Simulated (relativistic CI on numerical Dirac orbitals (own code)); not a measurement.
# Cf3+: q coefficients and field-shift factors

These numbers are calculated, not measured: Dirac-Coulomb-Breit CI, separate exchange-only KLI orbitals for each configuration, valence Slater integrals scaled by 0.85, P86 correlation energy added to each configuration, derivatives by finite differences, QED left out (own radial code, finite nucleus).

CI space (outside the closed core [Rn]): 5f9. The list is cut by size and lacks configurations that can hold low levels.

With x = (α/α₀)² − 1 an excitation energy changes as ω = ω₀ + qx; K = 2q/ω₀ is the relative enhancement. Terms are leading LS components, so labels can repeat. The field-shift factor is F = δν/δ⟨r²⟩ for the transition from the lowest level.

Lowest level 5f9 6H°_15/2.

```tsv
Level	ω₀ (cm⁻¹)	q (cm⁻¹)	F (GHz/fm²)
5f9 4F°_9/2	7551.4	-1731	1.12
5f9 6F°_11/2	7591.9	948.1	1.9
5f9 6H°_13/2	7822.5	7593	3.94
5f9 6H°_11/2	11851.1	8425	4.99
5f9 6H°_9/2	13205.5	8308	5.35
5f9 4D°_3/2	13500.1	-2003	2.29
5f9 6F°_7/2	14064.0	6629	5
5f9 6H°_7/2	14944.6	7133	5.4
5f9 2K°_15/2	15743.8	1187	3.74
5f9 6H°_5/2	16049.5	6307	5.38
5f9 6F°_5/2	17081.0	8910	6.33
5f9 6F°_1/2	17657.0	6983	5.85
5f9 4K°_17/2	20490.4	3103	5.25
```

For a near-neutral ion this model can misplace configurations by up to about 10,000 cm⁻¹ (more where the count of f electrons changes) and terms by 10 to 25 % of their spread. Rates follow the energies as ν³ (E1, M1) or ν⁵ (E2), so they and the lifetimes can be off by large factors. The fine structure of a lone outer electron comes out too small, for d and f at times inverted, and misplaced configurations move strength between like terms.

(1) Which transition from the lowest level has the largest |K|?

## Answers

(1) 5f9 6H°_13/2 at 7822.5 cm⁻¹, K = 1.94.
